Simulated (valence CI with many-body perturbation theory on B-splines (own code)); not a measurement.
**Cn LXXIV: key properties**

Computed by relativistic CI+MBPT: three valence electrons over a frozen Dirac-Fock core [Kr], radial functions for each j: 7 s, 7 p, 8 d, 6 f, 4 g, 1 h, with the one-electron correlation potential Σ1 (screened to all orders), the two-electron term Σ2, the three-electron term Σ3, Breit, model QED; selected single and double excitations, second order for the rest, scaled by the run's own slope (own B-spline code, finite nucleus).

No measured spectrum was set against this ion. As an estimate, large intervals hold to a few tenths of a per cent, small ones and those within an open d or f shell to about a per cent. The list stops below the first excitations out of the core. Only levels of the ground parity were solved; by the run's estimate the other parity begins above the list, which can be wrong where configurations are misplaced. The start configuration was taken from a lighter ion of the sequence.

Levels are named by their leading jj configuration (3d3/2^4 stands for four electrons in 3d with j = 3/2), which in mixed levels can hold well under half, so a name can repeat and another be missing.

Rates and lifetimes use the calculated energies. Strong lines usually hold to 10 to 20 %, long lifetimes can be off by a factor of two.

(1) What is the ground level?

(2) How well does LS coupling describe the low levels?

(3) What is the ionisation energy?

## Answers

(1) (4d3/2^3) J=3/2, composition 44 % 4d3 2D + 37 % 4d3 4F + 13 % 4d3 2P, g = 0.765.

(2) Among the lowest 7 levels the leading LS term, summed over configurations, holds 53 % on average. For single configurations the figures are 53 % in LS and 100 % in jj coupling. Terms mix most in the J = 3/2 level at 1271500 cm⁻¹, where the leading one holds 38 %.

(3) 5688.2 eV.

The calculation behind this took 28 s of wall time on one thread of Arm Neoverse V2. The host was shared, so the time is rough.
